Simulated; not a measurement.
A short molecular-dynamics run on C$_{2}$H$_{6}$ClInSi (`C=[C]([SiH3])[InH][Cl]`).

```yaml
crystal:
  periodic: [false, false, false]
  atoms:
    - {symbol: C, position_ang: [0.789717, 1.328553, 0.071136]}
    - {symbol: C, position_ang: [0.115716, 0.175103, 0.040570]}
    - {symbol: Si, position_ang: [0.026794, -0.943157, 1.519477]}
    - {symbol: In, position_ang: [-0.847650, -0.302938, -1.800065]}
    - {symbol: Cl, position_ang: [-0.424960, 1.432099, -3.336348]}
    - {symbol: H, position_ang: [0.854950, 1.999658, -0.784017]}
    - {symbol: H, position_ang: [1.315603, 1.659189, 0.968195]}
    - {symbol: H, position_ang: [0.579869, -2.283474, 1.179880]}
    - {symbol: H, position_ang: [0.790309, -0.366084, 2.659796]}
    - {symbol: H, position_ang: [-1.392479, -1.143325, 1.923540]}
    - {symbol: H, position_ang: [-1.807859, -1.555623, -2.442155]}
basis:
  gaussian: {orbitals: def2-SVP}
hamiltonian: {xc: {name: BLYP}, dispersion: d3bjatm}
md: {timestep: 2 fs, n_steps: 50, ensemble: nve, temperature: 1500, initial_velocities: maxwell_boltzmann, seed: 869}
```

```sh
$ dft run in.yaml --threads 4 --pin off --events-out ev --progress --plain --max-ram 10444MiB
```

```json
{"step": "0", "time (fs)": "0.0", "potential energy (eV)": "-27735.6833", "kinetic (eV)": "1.7450", "T (K)": "1500", "conserved (eV)": "-27733.9383"}
{"step": "1", "time (fs)": "2.0", "potential energy (eV)": "-27735.4182", "kinetic (eV)": "1.5309", "T (K)": "1316", "conserved (eV)": "-27733.8872"}
{"step": "2", "time (fs)": "4.0", "potential energy (eV)": "-27735.2346", "kinetic (eV)": "1.3141", "T (K)": "1130", "conserved (eV)": "-27733.9205"}
{"step": "3", "time (fs)": "6.0", "potential energy (eV)": "-27734.8923", "kinetic (eV)": "0.9955", "T (K)": "856", "conserved (eV)": "-27733.8968"}
{"step": "4", "time (fs)": "8.0", "potential energy (eV)": "-27734.6545", "kinetic (eV)": "0.7682", "T (K)": "660", "conserved (eV)": "-27733.8863"}
{"step": "5", "time (fs)": "10.0", "potential energy (eV)": "-27734.6721", "kinetic (eV)": "0.7664", "T (K)": "659", "conserved (eV)": "-27733.9057"}
{"step": "6", "time (fs)": "12.0", "potential energy (eV)": "-27734.7407", "kinetic (eV)": "0.8605", "T (K)": "740", "conserved (eV)": "-27733.8802"}
{"step": "7", "time (fs)": "14.0", "potential energy (eV)": "-27735.0690", "kinetic (eV)": "1.1391", "T (K)": "979", "conserved (eV)": "-27733.9299"}
{"step": "8", "time (fs)": "16.0", "potential energy (eV)": "-27735.1826", "kinetic (eV)": "1.2743", "T (K)": "1095", "conserved (eV)": "-27733.9083"}
{"step": "9", "time (fs)": "18.0", "potential energy (eV)": "-27735.2427", "kinetic (eV)": "1.3361", "T (K)": "1148", "conserved (eV)": "-27733.9067"}
{"step": "10", "time (fs)": "20.0", "potential energy (eV)": "-27735.2790", "kinetic (eV)": "1.3450", "T (K)": "1156", "conserved (eV)": "-27733.9340"}
{"step": "11", "time (fs)": "22.0", "potential energy (eV)": "-27734.9446", "kinetic (eV)": "1.0501", "T (K)": "903", "conserved (eV)": "-27733.8945"}
{"step": "12", "time (fs)": "24.0", "potential energy (eV)": "-27734.7414", "kinetic (eV)": "0.8345", "T (K)": "717", "conserved (eV)": "-27733.9069"}
{"step": "13", "time (fs)": "26.0", "potential energy (eV)": "-27734.6532", "kinetic (eV)": "0.7519", "T (K)": "646", "conserved (eV)": "-27733.9013"}
{"step": "14", "time (fs)": "28.0", "potential energy (eV)": "-27734.6553", "kinetic (eV)": "0.7610", "T (K)": "654", "conserved (eV)": "-27733.8942"}
{"step": "15", "time (fs)": "30.0", "potential energy (eV)": "-27734.8459", "kinetic (eV)": "0.9328", "T (K)": "802", "conserved (eV)": "-27733.9131"}
{"step": "16", "time (fs)": "32.0", "potential energy (eV)": "-27734.9671", "kinetic (eV)": "1.0610", "T (K)": "912", "conserved (eV)": "-27733.9061"}
{"step": "17", "time (fs)": "34.0", "potential energy (eV)": "-27735.1365", "kinetic (eV)": "1.2215", "T (K)": "1050", "conserved (eV)": "-27733.9150"}
{"step": "18", "time (fs)": "36.0", "potential energy (eV)": "-27735.2168", "kinetic (eV)": "1.2847", "T (K)": "1104", "conserved (eV)": "-27733.9321"}
{"step": "19", "time (fs)": "38.0", "potential energy (eV)": "-27734.9596", "kinetic (eV)": "1.0595", "T (K)": "911", "conserved (eV)": "-27733.9001"}
{"step": "20", "time (fs)": "40.0", "potential energy (eV)": "-27734.7959", "kinetic (eV)": "0.8948", "T (K)": "769", "conserved (eV)": "-27733.9012"}
{"step": "21", "time (fs)": "42.0", "potential energy (eV)": "-27734.7207", "kinetic (eV)": "0.8083", "T (K)": "695", "conserved (eV)": "-27733.9123"}
{"step": "22", "time (fs)": "44.0", "potential energy (eV)": "-27734.6646", "kinetic (eV)": "0.7716", "T (K)": "663", "conserved (eV)": "-27733.8931"}
{"step": "23", "time (fs)": "46.0", "potential energy (eV)": "-27734.7194", "kinetic (eV)": "0.7918", "T (K)": "681", "conserved (eV)": "-27733.9277"}
{"step": "24", "time (fs)": "48.0", "potential energy (eV)": "-27734.5572", "kinetic (eV)": "0.6782", "T (K)": "583", "conserved (eV)": "-27733.8790"}
{"step": "25", "time (fs)": "50.0", "potential energy (eV)": "-27734.7592", "kinetic (eV)": "0.8563", "T (K)": "736", "conserved (eV)": "-27733.9029"}
{"step": "26", "time (fs)": "52.0", "potential energy (eV)": "-27735.0390", "kinetic (eV)": "1.1004", "T (K)": "946", "conserved (eV)": "-27733.9386"}
{"step": "27", "time (fs)": "54.0", "potential energy (eV)": "-27734.9578", "kinetic (eV)": "1.0687", "T (K)": "919", "conserved (eV)": "-27733.8891"}
{"step": "28", "time (fs)": "56.0", "potential energy (eV)": "-27734.9959", "kinetic (eV)": "1.0811", "T (K)": "929", "conserved (eV)": "-27733.9149"}
{"step": "29", "time (fs)": "58.0", "potential energy (eV)": "-27734.9691", "kinetic (eV)": "1.0702", "T (K)": "920", "conserved (eV)": "-27733.8988"}
{"step": "30", "time (fs)": "60.0", "potential energy (eV)": "-27735.0149", "kinetic (eV)": "1.1025", "T (K)": "948", "conserved (eV)": "-27733.9123"}
{"step": "31", "time (fs)": "62.0", "potential energy (eV)": "-27734.9526", "kinetic (eV)": "1.0264", "T (K)": "882", "conserved (eV)": "-27733.9262"}
{"step": "32", "time (fs)": "64.0", "potential energy (eV)": "-27734.7113", "kinetic (eV)": "0.8489", "T (K)": "730", "conserved (eV)": "-27733.8624"}
{"step": "33", "time (fs)": "66.0", "potential energy (eV)": "-27734.9658", "kinetic (eV)": "1.0418", "T (K)": "896", "conserved (eV)": "-27733.9240"}
{"step": "34", "time (fs)": "68.0", "potential energy (eV)": "-27735.1105", "kinetic (eV)": "1.1917", "T (K)": "1024", "conserved (eV)": "-27733.9188"}
{"step": "35", "time (fs)": "70.0", "potential energy (eV)": "-27735.0785", "kinetic (eV)": "1.1757", "T (K)": "1011", "conserved (eV)": "-27733.9028"}
{"step": "36", "time (fs)": "72.0", "potential energy (eV)": "-27735.0987", "kinetic (eV)": "1.1865", "T (K)": "1020", "conserved (eV)": "-27733.9121"}
{"step": "37", "time (fs)": "74.0", "potential energy (eV)": "-27735.0859", "kinetic (eV)": "1.1912", "T (K)": "1024", "conserved (eV)": "-27733.8947"}
{"step": "38", "time (fs)": "76.0", "potential energy (eV)": "-27735.2246", "kinetic (eV)": "1.2981", "T (K)": "1116", "conserved (eV)": "-27733.9265"}
{"step": "39", "time (fs)": "78.0", "potential energy (eV)": "-27735.1798", "kinetic (eV)": "1.2535", "T (K)": "1078", "conserved (eV)": "-27733.9263"}
{"step": "40", "time (fs)": "80.0", "potential energy (eV)": "-27734.8747", "kinetic (eV)": "0.9738", "T (K)": "837", "conserved (eV)": "-27733.9009"}
{"step": "41", "time (fs)": "82.0", "potential energy (eV)": "-27734.7063", "kinetic (eV)": "0.8149", "T (K)": "700", "conserved (eV)": "-27733.8914"}
{"step": "42", "time (fs)": "84.0", "potential energy (eV)": "-27734.7521", "kinetic (eV)": "0.8389", "T (K)": "721", "conserved (eV)": "-27733.9132"}
{"step": "43", "time (fs)": "86.0", "potential energy (eV)": "-27734.7956", "kinetic (eV)": "0.8838", "T (K)": "760", "conserved (eV)": "-27733.9118"}
{"step": "44", "time (fs)": "88.0", "potential energy (eV)": "-27734.8204", "kinetic (eV)": "0.9178", "T (K)": "789", "conserved (eV)": "-27733.9026"}
{"step": "45", "time (fs)": "90.0", "potential energy (eV)": "-27734.9108", "kinetic (eV)": "1.0132", "T (K)": "871", "conserved (eV)": "-27733.8976"}
{"step": "46", "time (fs)": "92.0", "potential energy (eV)": "-27735.1383", "kinetic (eV)": "1.2147", "T (K)": "1044", "conserved (eV)": "-27733.9235"}
{"step": "47", "time (fs)": "94.0", "potential energy (eV)": "-27735.1273", "kinetic (eV)": "1.1917", "T (K)": "1024", "conserved (eV)": "-27733.9356"}
{"step": "48", "time (fs)": "96.0", "potential energy (eV)": "-27734.8081", "kinetic (eV)": "0.9097", "T (K)": "782", "conserved (eV)": "-27733.8984"}
{"step": "49", "time (fs)": "98.0", "potential energy (eV)": "-27734.6360", "kinetic (eV)": "0.7305", "T (K)": "628", "conserved (eV)": "-27733.9056"}
{"step": "50", "time (fs)": "100.0", "potential energy (eV)": "-27734.5627", "kinetic (eV)": "0.6556", "T (K)": "564", "conserved (eV)": "-27733.9071"}
```

Velocities are drawn at the set temperature; a run this short doesn't reach equilibrium.

Frames (Å, forces in eV/Å):

```xyz
11
time=0.0 fs
C     0.790    1.329    0.071    0.304    0.538   -0.013
C     0.116    0.175    0.041   -0.225   -0.511    0.185
Si    0.027   -0.943    1.519   -0.047   -0.186    0.158
In   -0.848   -0.303   -1.800   -0.253   -0.476    0.056
Cl   -0.425    1.432   -3.336    0.139    0.561   -0.490
H     0.855    2.000   -0.784    0.033    0.341   -0.436
H     1.316    1.659    0.968    0.278    0.189    0.454
H     0.580   -2.283    1.180    0.092   -0.231   -0.040
H     0.790   -0.366    2.660    0.125    0.091    0.194
H    -1.392   -1.143    1.924   -0.234   -0.043    0.082
H    -1.808   -1.556   -2.442   -0.212   -0.273   -0.149
11
time=6.0 fs
C     0.726    1.298    0.085    1.707    2.801   -1.677
C     0.028    0.178   -0.007    0.259   -0.991    2.404
Si    0.039   -0.972    1.507   -0.915    0.774    0.566
In   -0.838   -0.302   -1.777   -0.978   -0.331   -1.791
Cl   -0.418    1.453   -3.394    0.020   -0.058    0.047
H     0.892    1.989   -0.847   -0.384   -0.813    1.355
H     1.307    1.625    0.973   -0.234   -0.101    0.024
H     0.556   -2.269    0.887   -0.537   -0.005    0.714
H     0.786   -0.474    2.705    0.993   -0.037   -0.353
H    -1.261   -0.702    2.372    0.181   -1.052   -1.128
H    -1.849   -1.543   -2.383   -0.111   -0.188   -0.162
11
time=12.0 fs
C     0.699    1.319    0.074   -0.484   -2.354    2.243
C    -0.047    0.160    0.011    2.178    1.696    2.675
Si    0.042   -0.992    1.502    0.068    1.350    1.546
In   -0.831   -0.302   -1.760   -1.756   -0.695   -3.126
Cl   -0.410    1.473   -3.452   -0.052   -0.487    0.497
H     0.847    1.926   -0.749    0.262    1.818   -2.135
H     1.246    1.574    1.010   -0.129    0.133   -0.248
H     0.373   -2.282    0.811   -0.408   -0.411    0.617
H     1.073   -0.591    2.632   -0.048   -0.362   -1.222
H    -1.115   -0.597    2.483   -0.024   -1.056   -0.922
H    -1.918   -1.583   -2.375    0.394    0.367    0.076
11
time=18.0 fs
C     0.669    1.315    0.079    0.273    1.471   -0.888
C    -0.068    0.182    0.099    0.867    0.676   -0.077
Si    0.048   -0.999    1.510    1.290   -0.875   -0.614
In   -0.829   -0.304   -1.751   -0.919    0.247   -2.024
Cl   -0.403    1.488   -3.505   -0.082   -0.734    0.815
H     0.793    2.064   -0.830   -0.336   -1.344    1.495
H     1.178    1.584    1.014    0.426    0.449    0.081
H     0.049   -2.405    0.942   -0.105    0.170    0.160
H     1.374   -0.811    2.202   -0.171    0.051    0.124
H    -1.060   -0.809    2.377   -1.214    0.060    1.137
H    -1.879   -1.529   -2.356   -0.029   -0.170   -0.208
11
time=24.0 fs
C     0.648    1.334    0.089    1.001    1.210    2.281
C    -0.064    0.223    0.189   -0.691   -0.850   -1.397
Si    0.064   -1.015    1.518   -1.040   -1.981    1.094
In   -0.830   -0.305   -1.749   -0.455    0.744   -1.139
Cl   -0.397    1.497   -3.550   -0.101   -0.863    1.029
H     0.665    2.012   -0.728    0.010    0.758   -1.393
H     1.206    1.710    0.984    0.072   -0.055   -0.240
H    -0.299   -2.473    1.123    0.496    0.655   -0.421
H     1.590   -1.031    1.781   -0.814    0.032    0.726
H    -1.235   -1.020    2.504    1.628    0.653   -0.323
H    -1.840   -1.523   -2.401   -0.107   -0.304   -0.219
11
time=30.0 fs
C     0.647    1.395    0.135   -0.596    0.720   -1.006
C    -0.074    0.247    0.242    0.288    0.579   -1.115
Si    0.071   -1.053    1.536    0.006   -0.880   -0.254
In   -0.832   -0.305   -1.750   -0.610    0.399   -1.106
Cl   -0.392    1.497   -3.585   -0.125   -0.893    1.132
H     0.553    2.023   -0.816    0.347   -0.469    0.923
H     1.285    1.843    0.919   -0.009   -0.149    0.198
H    -0.503   -2.369    1.157    0.222   -0.432   -0.899
H     1.565   -1.239    1.603   -0.146   -0.030    0.834
H    -0.957   -1.019    2.592    0.254    0.845    1.071
H    -1.822   -1.599   -2.509    0.368    0.310    0.222
11
time=36.0 fs
C     0.636    1.469    0.175   -1.040   -0.932   -1.318
C    -0.076    0.283    0.264    1.047    0.831   -0.367
Si    0.074   -1.103    1.552   -0.788    0.053    0.311
In   -0.836   -0.303   -1.755   -0.102    0.844   -0.665
Cl   -0.388    1.488   -3.609   -0.142   -0.877    1.179
H     0.525    2.001   -0.816    0.375    0.117    0.829
H     1.342    1.919    0.896   -0.225   -0.157    0.290
H    -0.618   -2.331    0.942    0.122    0.425    0.357
H     1.504   -1.461    1.690    0.356   -0.069    0.169
H    -0.525   -0.755    2.956    0.313   -0.225   -0.869
H    -1.698   -1.595   -2.556    0.084   -0.010    0.085
11
time=42.0 fs
C     0.603    1.516    0.194    0.640   -0.293    0.765
C    -0.052    0.339    0.273    0.203   -1.282   -0.220
Si    0.072   -1.152    1.571    1.316    1.831    0.910
In   -0.840   -0.298   -1.761    0.436    1.388   -0.202
Cl   -0.385    1.471   -3.622   -0.165   -0.812    1.138
H     0.585    2.095   -0.713   -0.162    0.668   -0.798
H     1.310    1.930    0.955   -0.444   -0.245    0.131
H    -0.703   -2.201    0.816   -0.260   -0.101    0.741
H     1.513   -1.693    1.830   -0.660    0.196   -0.638
H    -0.063   -0.549    3.118   -0.672   -0.884   -1.656
H    -1.549   -1.603   -2.581   -0.234   -0.468   -0.171
11
time=48.0 fs
C     0.580    1.559    0.218    0.536    1.261   -0.725
C    -0.021    0.360    0.275   -0.114   -1.865   -0.778
Si    0.083   -1.180    1.596    0.496    1.206   -3.233
In   -0.844   -0.289   -1.768    0.327    0.572   -0.560
Cl   -0.384    1.446   -3.623   -0.186   -0.688    1.009
H     0.615    2.312   -0.686   -0.345   -1.349    1.322
H     1.172    1.887    1.089    0.100    0.251    0.160
H    -0.879   -2.097    0.932   -0.438   -0.245    0.668
H     1.369   -1.886    1.771    0.568   -0.376   -0.724
H     0.182   -0.581    2.841   -1.017    0.932    2.549
H    -1.460   -1.730   -2.638    0.071    0.300    0.311
11
time=54.0 fs
C     0.572    1.612    0.249   -0.642   -3.837    3.350
C     0.010    0.336    0.255    0.632    0.147   -0.743
Si    0.102   -1.189    1.595   -0.373    1.447   -0.048
In   -0.846   -0.279   -1.777    0.587    0.331   -0.429
Cl   -0.385    1.414   -3.615   -0.201   -0.533    0.862
H     0.540    2.316   -0.512   -0.199    1.539   -1.999
H     1.030    1.903    1.226    0.120    0.263   -0.434
H    -1.161   -2.049    1.272    0.708    0.533    0.405
H     1.319   -2.143    1.481   -0.513    0.639   -0.086
H     0.105   -0.482    3.040   -0.082   -0.843   -1.155
H    -1.358   -1.778   -2.605   -0.037    0.314    0.277
11
time=60.0 fs
C     0.544    1.599    0.328   -1.088   -0.128   -0.844
C     0.056    0.309    0.216    0.230    0.070    0.290
Si    0.116   -1.182    1.588   -1.062    1.451   -0.221
In   -0.846   -0.267   -1.787    1.051    0.883    0.223
Cl   -0.388    1.377   -3.598   -0.192   -0.315    0.628
H     0.422    2.396   -0.524    0.263   -1.331    1.199
H     0.947    2.012    1.282    0.115   -0.253   -0.245
H    -1.246   -1.857    1.729    0.290   -0.055   -0.689
H     1.149   -2.225    1.158   -0.191    0.436    0.443
H     0.002   -0.577    3.017    0.968   -0.245   -0.591
H    -1.278   -1.745   -2.490   -0.384   -0.513   -0.192
11
time=66.0 fs
C     0.489    1.563    0.402   -0.395   -0.259   -0.616
C     0.108    0.282    0.186   -0.628   -0.919    1.198
Si    0.118   -1.158    1.574   -1.334    1.240   -1.523
In   -0.843   -0.253   -1.797    0.810   -0.168    0.242
Cl   -0.392    1.337   -3.575   -0.129   -0.012    0.250
H     0.347    2.276   -0.402    0.045    0.597   -0.607
H     0.913    2.042    1.289    0.202   -0.378    0.621
H    -1.245   -1.677    1.973   -0.264   -0.277   -0.978
H     0.934   -2.198    0.956    0.530   -0.654    0.211
H     0.216   -0.706    2.935    1.348    0.639    1.126
H    -1.311   -1.835   -2.415   -0.185    0.191    0.077
11
time=72.0 fs
C     0.424    1.527    0.459    0.599    0.691   -0.504
C     0.142    0.233    0.187   -0.982   -0.244    0.778
Si    0.106   -1.120    1.545    1.120   -0.073    0.901
In   -0.838   -0.240   -1.805    0.488   -1.083    0.653
Cl   -0.398    1.297   -3.550   -0.008    0.391   -0.215
H     0.304    2.267   -0.368    0.139    0.082    0.462
H     0.907    1.924    1.406   -0.513   -0.452   -0.575
H    -1.298   -1.575    1.906    0.209    0.151   -0.242
H     0.843   -2.310    0.863   -0.331    0.435    0.674
H     0.794   -0.675    3.069   -0.700   -0.483   -2.062
H    -1.411   -1.875   -2.323   -0.022    0.585    0.129
11
time=78.0 fs
C     0.371    1.495    0.499    0.212   -0.068   -1.729
C     0.149    0.180    0.207   -1.027    1.658   -1.179
Si    0.107   -1.082    1.526    1.243   -0.977   -0.034
In   -0.831   -0.229   -1.812    0.588   -0.834    1.644
Cl   -0.404    1.261   -3.527    0.159    0.868   -0.787
H     0.299    2.351   -0.264    0.025   -0.893    0.904
H     0.800    1.716    1.465    0.226    0.649    0.828
H    -1.315   -1.435    1.759   -0.239    0.117    0.646
H     0.678   -2.333    0.963    0.044   -0.429   -0.167
H     1.170   -0.775    2.598   -0.903    0.149    0.071
H    -1.532   -1.748   -2.198   -0.328   -0.242   -0.197
11
time=84.0 fs
C     0.333    1.455    0.523    0.992   -0.751    2.498
C     0.127    0.170    0.195   -0.911    1.039   -2.249
Si    0.118   -1.058    1.504   -0.176   -2.439   -0.665
In   -0.823   -0.222   -1.814    0.055   -1.417    1.924
Cl   -0.408    1.233   -3.512    0.316    1.243   -1.323
H     0.281    2.333   -0.060   -0.236    1.286   -1.304
H     0.680    1.657    1.595   -0.228    0.131   -0.802
H    -1.366   -1.248    1.816    0.525    0.228    0.829
H     0.497   -2.459    1.033   -0.264    0.173   -0.182
H     1.384   -0.810    2.197    0.024    0.469    1.403
H    -1.750   -1.668   -2.127   -0.097    0.037   -0.130
11
time=90.0 fs
C     0.316    1.421    0.582   -0.393    2.774   -1.492
C     0.080    0.186    0.124   -0.158   -0.160   -0.400
Si    0.128   -1.061    1.474    1.162   -1.253    0.836
In   -0.815   -0.218   -1.810   -0.901   -1.849    1.369
Cl   -0.410    1.217   -3.509    0.397    1.345   -1.555
H     0.212    2.410   -0.041    0.174   -1.517    0.627
H     0.535    1.667    1.622    0.356   -0.119    0.570
H    -1.257   -0.992    2.140    0.720    0.023    0.264
H     0.253   -2.541    1.038   -0.008    0.675    0.062
H     1.551   -0.708    2.241   -1.828   -0.433   -0.312
H    -1.993   -1.575   -2.101    0.479    0.515    0.031
11
time=96.0 fs
C     0.292    1.436    0.621   -0.593   -1.974   -0.350
C     0.029    0.204    0.045    1.017    0.654    2.888
Si    0.148   -1.078    1.453   -2.519    0.723   -0.088
In   -0.809   -0.220   -1.802   -1.010   -0.990    0.399
Cl   -0.407    1.214   -3.521    0.426    1.187   -1.452
H     0.173    2.281    0.009    0.025    1.934   -0.905
H     0.481    1.621    1.709    0.132   -0.231   -0.471
H    -0.918   -0.734    2.538    0.071   -0.398   -0.742
H    -0.001   -2.468    1.046    0.129   -0.788   -0.177
H     1.235   -0.721    2.244    2.305    0.098    1.009
H    -2.099   -1.338   -2.072    0.017   -0.214   -0.111
11
time=100.0 fs
C     0.266    1.432    0.635   -0.879    0.884   -3.366
C     0.009    0.225    0.032    1.142    0.129    3.207
Si    0.150   -1.085    1.442   -0.737    0.541    1.017
In   -0.807   -0.223   -1.796   -0.808   -0.385   -0.087
Cl   -0.403    1.219   -3.537    0.414    0.943   -1.174
H     0.168    2.387   -0.026    0.315   -1.025    1.238
H     0.473    1.543    1.692    0.274    0.232    0.662
H    -0.660   -0.627    2.687   -0.722   -0.486   -0.905
H    -0.143   -2.521    1.026    0.289    0.349    0.223
H     1.284   -0.750    2.352    1.087   -0.577   -0.617
H    -2.152   -1.200   -2.069   -0.376   -0.605   -0.199
```

Hardware: 4 threads of an AMD EPYC 9R45 on a shared host. Wall time 27 s, peak host memory 0.59 GiB.
